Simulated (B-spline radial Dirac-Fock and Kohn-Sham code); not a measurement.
**Binding energies of Ra³⁵⁺**

System: the Ra³⁵⁺ ion, configuration [Kr] 4d10 4f7; nuclear rms radius 5.7211 fm (A = 226).

Level of theory: Dirac-Fock (average of configuration) total-energy differences with a finite nucleus, the Breit interaction including its frequency dependence, and self-energy and vacuum-polarisation corrections; an atomic code on a B-spline grid. Correlation and solid-state effects are left out. Energies are counted from the vacuum level.

All terms are in eV, carry their sign (relaxation lowers the binding energy) and add up to the binding energy; ⟨r⟩ is the mean radius of the orbital in the initial state.

| subshell | −ε (Koopmans) | relaxation | Gaunt | retardation | QED | binding energy | ⟨r⟩ (bohr) |
| --- | --- | --- | --- | --- | --- | --- | --- |
| K | 105925.0 | -78.61 | -454.86 | 43.51 | -218.80 | 105216.2 | 0.015 |
| L1 | 20661.5 | -39.01 | -54.67 | 4.21 | -35.21 | 20536.8 | 0.060 |
| L2 | 19913.2 | -44.37 | -92.33 | 9.21 | -2.07 | 19783.6 | 0.049 |
| L3 | 16833.0 | -39.25 | -60.15 | 13.91 | -4.39 | 16743.1 | 0.059 |
| M1 | 6138.6 | -15.19 | -11.16 | 0.86 | -8.36 | 6104.7 | 0.157 |
| M2 | 5801.8 | -16.45 | -18.64 | 1.58 | -0.75 | 5767.5 | 0.148 |
| M3 | 5087.5 | -14.18 | -11.90 | 2.85 | -1.19 | 5063.1 | 0.165 |
| M4 | 4552.6 | -17.09 | -8.57 | 0.83 | 0.56 | 4528.3 | 0.142 |
| M5 | 4405.7 | -16.28 | -6.15 | 0.90 | 0.19 | 4384.3 | 0.148 |
| N1 | 2398.7 | -3.03 | -3.13 | 0.29 | -2.38 | 2390.5 | 0.333 |
| N2 | 2246.9 | -3.17 | -5.05 | 0.46 | -0.20 | 2238.9 | 0.331 |
| N3 | 2045.5 | -2.52 | -3.14 | 0.82 | -0.34 | 2040.3 | 0.359 |
| N4 | 1800.4 | -2.78 | -2.04 | 0.23 | 0.14 | 1795.9 | 0.353 |
| N5 | 1760.9 | -2.56 | -1.40 | 0.25 | 0.04 | 1757.3 | 0.361 |
| N6,7 | 1457.3 | -3.07 | -0.28 | 0.04 | 0.10 | 1454.1 | 0.342 |

For the deepest level, K (1s), the Breit terms make up -0.391 % of the binding energy, QED -0.208 % and orbital relaxation -0.075 %.

Going to the tabulated ground configuration of the next ion removes an electron from N6,7 (4f), computed at 1454.1 eV. NIST lists 1460 ± 70 eV as the ionisation energy of this species (theoretical), +5.93 eV from the computed value, within the stated uncertainty.
